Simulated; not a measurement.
H3Al, triplet, at a GFN2-xTB geometry (such geometries of metal compounds can be far from the true shape) (a higher spin typed on purpose: for a closed-shell molecule this is an excited state), with bond 2-1 at 3.0 times its length.

Input for the program:
Input:
```yaml
crystal:
  periodic: [false, false, false]
  atoms:
    - {symbol: Al, position_ang: [-0.00852086, 0.11601664, 0.09405889]}
    - {symbol: H, position_ang: [1.79410570, -4.55735783, 1.65171835]}
    - {symbol: H, position_ang: [-0.41209475, 1.22776837, -0.98292216]}
    - {symbol: H, position_ang: [-0.06948873, -1.29420984, -0.85312208]}
basis:
  gaussian:
    orbitals: def2-SVP
hamiltonian:
  xc: hf
magnetization: {spin_polarized: true, initial_magnetization: 2}
scf: {lower_state_search: standard}
```

Q: What does this run give for the number of basis functions, total energy, <S^2>?

A: 
```
Property                         Result
-------------------------  ------------
number of basis functions            33
total energy               -243.4384 Eh
<S^2>                             2.004
```
